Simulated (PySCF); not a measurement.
## Nuclear quadrupole coupling in `C1[CH2][GeH2][CH2]1`

Species: C3H8Ge.
Z-matrix (Å and degrees, PBE0-D3(BJ)/def2-SVP geometry), rows numbered from 1:
```
C 
C   1  1.5481
Ge  2  1.9793  1   87.91
C   1  1.5481  2  102.28  3    22.19
H   1  1.1026  2  109.34  3   -93.64
H   1  1.1039  2  114.61  3   146.82
H   2  1.1014  1  111.97  3  -110.57
H   2  1.0988  1  116.42  3   123.76
H   3  1.5424  2  114.56  1    93.13
H   3  1.5428  2  119.81  1  -133.48
H   4  1.0988  1  116.43  2  -145.94
H   4  1.1014  1  111.98  2    88.38
```

Field gradients from the B3LYP/pcJ-1 (pcSseg-1 on Ge) density (PySCF, non-relativistic), principal values in atomic units, ordered |Vxx| ≤ |Vyy| ≤ |Vzz|:

```tsv
atom	Vxx	Vyy	Vzz
Ge3	-0.0602	-0.3766	0.4368
```

Q: Find the asymmetry η = (Vxx − Vyy)/Vzz and the couplings χ = eQV/h (234.96 MHz × Q in barn × V in au), with Q(73Ge) = −0.196 b.

A: 
```json
{"atom": "Ge3", "environment": "germanium bonded to 2 C and 2 H", "nucleus": "73Ge", "η": "0.72", "χzz (MHz)": "-20.12", "χxx (MHz)": "2.77", "χyy (MHz)": "17.35"}
```

The tensor is traceless: Vxx + Vyy + Vzz = 0.

Q: What is Vzz at Ge3 in SI units (1 au = 9.71736 × 10²¹ V/m²)?

A: 0.4368 au = 4.245 × 10²¹ V/m².

Q: And the gradient at the other heavy atoms, for which no coupling is worked out here?

A: 
| atom | environment | Vzz (au) | η |
| --- | --- | --- | --- |
| C1 | four-membered-ring carbon | -0.073 | 0.47 |
| C2 | sp3 carbon bound to germanium | 0.062 | 0.05 |
| C4 | sp3 carbon bound to germanium | 0.062 | 0.05 |

Q: What couplings would deuterons (Q(2H) = 0.00286 b) have in place of the hydrogens, at this geometry?

A: 
| atom | bonded to | bond length (Å) | Vzz (au) | η | χzz (kHz) |
| --- | --- | --- | --- | --- | --- |
| H5 | C1 | 1.103 | 0.2757 | 0.01 | 185 |
| H6 | C1 | 1.104 | 0.2767 | 0.01 | 186 |
| H7 | C2 | 1.101 | 0.2843 | 0.05 | 191 |
| H8 | C2 | 1.099 | 0.2902 | 0.05 | 195 |
| H9 | Ge3 | 1.542 | 0.1322 | 0.01 | 89 |
| H10 | Ge3 | 1.543 | 0.1314 | 0.00 | 88 |
| H11 | C4 | 1.099 | 0.2903 | 0.05 | 195 |
| H12 | C4 | 1.101 | 0.2843 | 0.05 | 191 |

Geometry: PBE0-D3(BJ)/def2-SVP; no solvent, vibrations or thermal averaging. The calculation is non-relativistic, for germanium too. A larger basis could move these couplings by a tenth or more.

Cost: the PySCF run behind this (12 atoms in its input) took 33 s of wall time on one thread of Arm Neoverse V2, with a peak memory of 0.89 GiB. The host was shared, so the time is rough.
